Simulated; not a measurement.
Pulling on the Si1–Cl3 bond in ClFSi (SMILES F[Si]Cl) (multiplicity 1 held, fragments rigid). Energies count from the point at 2.097 Å.
Geometry at that point (charge 0, multiplicity 1):
| atom | x (Å) | y (Å) | z (Å) |
|---|---|---|---|
| Si | 0.3476 | 0.2675 | 0.7820 |
| F | 0.9504 | 1.3420 | -0.2547 |
| Cl | -0.7894 | -0.9308 | -0.5091 |

| level | energy at R = 6.709 Å (kcal/mol) |
|---|---|
| R-HF/cc-pV(D+d)Z | 143.91 |
| U-HF/cc-pV(D+d)Z | 77.33 |
| R-MP2/cc-pV(D+d)Z | 130.91 |
| U-MP2/cc-pV(D+d)Z | 103.46 |
| R-SCS-MP2/cc-pV(D+d)Z | 126.95 |
| U-SCS-MP2/cc-pV(D+d)Z | 100.66 |
| R-CCSD/cc-pV(D+d)Z | 119.09 |
| U-CCSD/cc-pV(D+d)Z | 96.85 |
| R-CCSD(T)/cc-pV(D+d)Z | -112.35 |
| U-CCSD(T)/cc-pV(D+d)Z | 98.89 |
| R-CCSDT/cc-pV(D+d)Z | 100.04 |
| R-CCSDT(Q)/cc-pV(D+d)Z | 72.92 |
| CASSCF(6,4)/cc-pV(D+d)Z | 89.50 |
| SC-NEVPT2 on CASSCF(6,4)/cc-pV(D+d)Z | 100.73 |
| FIC-NEVPT4(SD) on CASSCF(6,4)/cc-pV(D+d)Z | 99.83 |
| FIC-MRCISD on CASSCF(6,4)/cc-pV(D+d)Z | 96.70 |
| FIC-MRCISD+Q on CASSCF(6,4)/cc-pV(D+d)Z | 97.84 |

The rows run from -112.35 (R-CCSD(T)/cc-pV(D+d)Z) to 143.91 kcal/mol (R-HF/cc-pV(D+d)Z). With the bond this far stretched, restricted coupled cluster ends too high (R-CCSD, 119.09) or turns over (R-CCSD(T), -112.35, and less severely R-CCSDT(Q), 72.92), which is a failure of the method on a closed-shell reference and not the bond's true energy. In cc-pV(D+d)Z the value moves U-HF 77.33, U-MP2 103.46, U-CCSD 96.85, U-CCSD(T) 98.89, a shift of 21.57 from U-HF to U-CCSD(T).

Restricted levels (R-, RO-) in cc, def2 and unpolarised 6-31G sets keep to the state of the molecule at rest. Unrestricted levels (U-) break spin symmetry where that is lower. Active spaces are followed from a long bond inwards. Levels need not reach the same state.

Correlated levels freeze the cores.

Doubts at one or more of the structures used: a restricted determinant that unrestricted orbitals would lower (R-HF/cc-pV(D+d)Z, R-MP2/cc-pV(D+d)Z, R-SCS-MP2/cc-pV(D+d)Z, R-CCSD/cc-pV(D+d)Z, R-CCSD(T)/cc-pV(D+d)Z, R-CCSDT/cc-pV(D+d)Z, R-CCSDT(Q)/cc-pV(D+d)Z); a spin-contaminated determinant (U-HF/cc-pV(D+d)Z, U-MP2/cc-pV(D+d)Z, U-SCS-MP2/cc-pV(D+d)Z, U-CCSD/cc-pV(D+d)Z, U-CCSD(T)/cc-pV(D+d)Z); other coupled-cluster roots lie near (R-CCSD/cc-pV(D+d)Z, R-CCSD(T)/cc-pV(D+d)Z, R-CCSDT/cc-pV(D+d)Z, R-CCSDT(Q)/cc-pV(D+d)Z); T1 above 0.05 (R-CCSD/cc-pV(D+d)Z, R-CCSD(T)/cc-pV(D+d)Z, R-CCSDT/cc-pV(D+d)Z, R-CCSDT(Q)/cc-pV(D+d)Z); active orbitals that take no part (CASSCF(6,4)/cc-pV(D+d)Z, SC-NEVPT2 on CASSCF(6,4)/cc-pV(D+d)Z, FIC-NEVPT4(SD) on CASSCF(6,4)/cc-pV(D+d)Z, FIC-MRCISD on CASSCF(6,4)/cc-pV(D+d)Z, FIC-MRCISD+Q on CASSCF(6,4)/cc-pV(D+d)Z).

Codes used: unnamed code (Gaussian orbitals).

The program is a quantum-chemistry and plane-wave code.
